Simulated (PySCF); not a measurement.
## Broadened absorption spectrum of C4H9FOSi

Species: C4H9FOSi.
InChI=1S/C4H9FOSi/c5-3-4-1-2-7-6-4/h4H,1-3,7H2/t4-/m1/s1

Theory: PySCF 2.14.0, density-fitted response routines, TDDFT wB97X-D/def2-SVPD, vertical, gas phase, core orbitals frozen in the response. Isolated species at its PBE0-D3(BJ)/def2-SVP geometry (one conformer only).

Broadening: Gaussians 0.25 eV wide at half height, area fixed by f = 4.319×10⁻⁹ ∫ε dν̃. The width is an assumption, not a result. The curve ends short of the highest state used, and states not computed would add to its high-energy end.

```json
{"λ (nm)": "146.3", "ε (L mol⁻¹ cm⁻¹)": "4918"}
{"λ (nm)": "147.3", "ε (L mol⁻¹ cm⁻¹)": "4159"}
{"λ (nm)": "148.3", "ε (L mol⁻¹ cm⁻¹)": "3016"}
{"λ (nm)": "149.3", "ε (L mol⁻¹ cm⁻¹)": "1791"}
{"λ (nm)": "150.2", "ε (L mol⁻¹ cm⁻¹)": "960"}
{"λ (nm)": "151.2", "ε (L mol⁻¹ cm⁻¹)": "561"}
{"λ (nm)": "152.2", "ε (L mol⁻¹ cm⁻¹)": "819"}
{"λ (nm)": "153.2", "ε (L mol⁻¹ cm⁻¹)": "1826"}
{"λ (nm)": "154.2", "ε (L mol⁻¹ cm⁻¹)": "3507"}
{"λ (nm)": "155.2", "ε (L mol⁻¹ cm⁻¹)": "5315"}
{"λ (nm)": "156.2", "ε (L mol⁻¹ cm⁻¹)": "6354"}
{"λ (nm)": "157.2", "ε (L mol⁻¹ cm⁻¹)": "6039"}
{"λ (nm)": "158.1", "ε (L mol⁻¹ cm⁻¹)": "4776"}
{"λ (nm)": "159.1", "ε (L mol⁻¹ cm⁻¹)": "3005"}
{"λ (nm)": "160.1", "ε (L mol⁻¹ cm⁻¹)": "1540"}
{"λ (nm)": "161.1", "ε (L mol⁻¹ cm⁻¹)": "648"}
{"λ (nm)": "162.1", "ε (L mol⁻¹ cm⁻¹)": "225"}
{"λ (nm)": "163.1", "ε (L mol⁻¹ cm⁻¹)": "66"}
{"λ (nm)": "164.1", "ε (L mol⁻¹ cm⁻¹)": "18"}
{"λ (nm)": "165.1", "ε (L mol⁻¹ cm⁻¹)": "10"}
{"λ (nm)": "166.0", "ε (L mol⁻¹ cm⁻¹)": "18"}
{"λ (nm)": "167.0", "ε (L mol⁻¹ cm⁻¹)": "41"}
{"λ (nm)": "168.0", "ε (L mol⁻¹ cm⁻¹)": "80"}
{"λ (nm)": "169.0", "ε (L mol⁻¹ cm⁻¹)": "131"}
{"λ (nm)": "170.0", "ε (L mol⁻¹ cm⁻¹)": "181"}
{"λ (nm)": "171.0", "ε (L mol⁻¹ cm⁻¹)": "212"}
{"λ (nm)": "172.0", "ε (L mol⁻¹ cm⁻¹)": "211"}
{"λ (nm)": "173.0", "ε (L mol⁻¹ cm⁻¹)": "180"}
{"λ (nm)": "173.9", "ε (L mol⁻¹ cm⁻¹)": "138"}
{"λ (nm)": "174.9", "ε (L mol⁻¹ cm⁻¹)": "89"}
{"λ (nm)": "175.9", "ε (L mol⁻¹ cm⁻¹)": "50"}
{"λ (nm)": "176.9", "ε (L mol⁻¹ cm⁻¹)": "24"}
{"λ (nm)": "177.9", "ε (L mol⁻¹ cm⁻¹)": "11"}
{"λ (nm)": "178.9", "ε (L mol⁻¹ cm⁻¹)": "4"}
{"λ (nm)": "179.9", "ε (L mol⁻¹ cm⁻¹)": "1"}
{"λ (nm)": "180.9", "ε (L mol⁻¹ cm⁻¹)": "0"}
```

(1) Where are the band maxima, and which computed states make them?

(2) Coming from long wavelengths, where does ε first pass 100 L mol⁻¹ cm⁻¹?

Results:

(1) 171 nm (7.23 eV), ε about 220, made up of S1 (100%); 156 nm (7.92 eV), ε about 6400, made up of S2 (54%) and S3 (46%) (ε in L mol⁻¹ cm⁻¹; maxima over ε = 5, shares over 10%). At its high-energy end, 8.48 eV, the curve is still rising (ε about 5000, from S4 and S5). The states used: S1 7.23 eV (f 0.0020); S2 7.92 eV (f 0.032); S3 7.93 eV (f 0.027); S4 8.43 eV (f 0.030); S5 8.58 eV (f 0.027); S6 8.67 eV (f 0.014); S7 8.71 eV (f 0.0038); S8 8.84 eV (f 0.0098); S9 8.96 eV (f 0.068); S10 9.08 eV (f 0.035).

(2) At about 175 nm (7.10 eV), 0.13 eV below S1.

The vertical ionisation energy (ΔSCF) is 10.20 eV, 1.13 eV above S10.

Without π bonds the low states are Rydberg-like; a valence basis with one diffuse set may place them up to an eV too high.

Timing: the TDDFT wB97X-D/def2-SVPD run behind this (16 atoms in its input) needed 12 min on one thread of Intel Xeon at 2.5 GHz, with a peak memory of 1 GiB. The host was shared with other jobs.
